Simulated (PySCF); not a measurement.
Here is a job for PySCF.
```python
from pyscf import gto, scf, dft

mol = gto.M(
    atom='''
B    -0.00000000    0.00000000   -0.00000000
F    -0.00659779    1.30036204   -0.00088081
F     1.12944220   -0.64446528    0.00325160
F    -1.12284440   -0.65589676   -0.00237079
''',
    basis='6-31g',
    verbose=4,
)

mf = dft.RKS(mol)
mf.xc = 'scan'
mf.kernel()
mf.analyze()
```

What HOMO energy does SCAN/6-31G (PySCF) give?

-10.46 eV

Estimate the total energy that SCAN/6-31G returns for this input.

-324.3697 Eh

What number of basis functions does SCAN/6-31G give?

36

Predict the nuclear repulsion energy from SCAN/6-31G.

112.0292 Eh

What is the computed HOMO-LUMO gap (SCAN/6-31G)?

10.29 eV

Give the dipole moment at the level SCAN/6-31G.

0.00 D
